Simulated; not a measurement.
The gradient vanishes at this geometry of Zn2H4, here in pieces H2Zn + H2Zn (point group C2v).

```xyz
6

Zn    -0.6074    -0.0001    -1.7986
Zn     0.5655     0.0000     1.7088
H     -0.1145     0.0011    -0.3190
H     -1.0947    -0.0009    -3.2607
H      0.6075     1.5474     1.8356
H      0.6064    -1.5475     1.8339
```
Charge 0, spin multiplicity 1.

Minimum or saddle, according to PBE/def2-TZVP, restricted as run?

First-order saddle, 97i cm⁻¹. Harmonic wavenumbers (cm⁻¹): 97i, 76, 85, 327, 616, 625 (the lowest ones). The lowest imaginary mode moves mainly H3, H4, H5, H6. Stepping along it and relaxing lowers the energy by 8.52 kcal/mol: the atoms rearrange to a network that is planar, 7 bonds (2 H with 2 neighbours, 2 Zn with 4 neighbours), and the point group is then D2h (minimum).
